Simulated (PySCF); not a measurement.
## A series of derivatives of C[C+]1CCCC1

Parent skeleton `[CH3:1][C+:2]1[CH2:3][CH2:4][CH2:5][CH2:6]1`; one hydrogen on atom 1 is replaced by X. Hydrogens on one atom are averaged.

- geometry from GFN2-xTB
- NMR shieldings at PBE0/pcSseg-1/GIAO
- code: PySCF 2.14
- fast rotation and ring inversion assumed for equivalent nuclei, no relativistic terms, gas phase, one conformer

References, each an isolated molecule treated in the same way: TMS for 13C and 1H.

Parent (X = H): C1 43.1, C2 356.9, C3/C6 68.5, C4/C5 30.9, H(C1) 4.15, H(C3)/H(C6) 4.22, H(C4)/H(C5) 2.77 ppm. Effects are Δδ = δ(X) − δ(H), positive for deshielding.

Q: Order these by the shift of H(C1), most shielded first.
A. X = nPr
B. X = C(S)CH3
C. X = CH2CF3
D. X = SOCH3

A: A (-0.01 ppm), C (+0.51 ppm), D (+0.63 ppm), B (+0.96 ppm).

Q: Order these by the shift of H(C3)/H(C6), most shielded first.
A. X = CH2CF3
B. X = C(S)CH3
C. X = SOCH3

A: C (-0.73 ppm), A (-0.06 ppm), B (+0.39 ppm).

Q: Order these by the shift of C2, most shielded first.
A. X = SOCH3
B. X = C(S)CH3
C. X = CH2CF3
D. X = nPr

A: A (-83.8 ppm), B (-81.4 ppm), D (-11.6 ppm), C (-0.4 ppm).

Time and hardware: 5 timed runs behind this (PBE0/pcSseg-1 NMR shielding; inputs of 17 to 26 atoms) needed 27 to 76 s of wall time each (median 64 s), on one thread (processor not recorded).
